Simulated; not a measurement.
Question: The seaborgium ion Sg+ is in [Rn] 5f14 6d(3/2: 3, 5/2: 0) 7s2. All-electron calculation, Dirac Kohn-Sham, relativistic LDA (MacDonald-Vosko exchange, VWN5 correlation), spin-unpolarised, spherical densities, finite nucleus; Fermi nuclear charge, rms radius of each element as measured or else 0.836 A^(1/3) + 0.57 fm. Program: a radial shooting solver on a logarithmic mesh with Libxc functionals. Sub-shells are occupied by j as written (lower j first in brackets). One electron is removed from 6d3/2, 5f5/2, 5f7/2, 7s1/2 in turn, with full relaxation. Which removal costs least, and what does each cost?

Answer: 6d3/2 17.551 eV; 7s1/2 17.890 eV; 5f7/2 44.667 eV; 5f5/2 48.509 eV. The 6d3/2 electron leaves first.

Time and hardware: 5 timed runs behind this needed 0.26 to 0.28 s of wall time each (median 0.27 s), on one thread (processor not recorded).
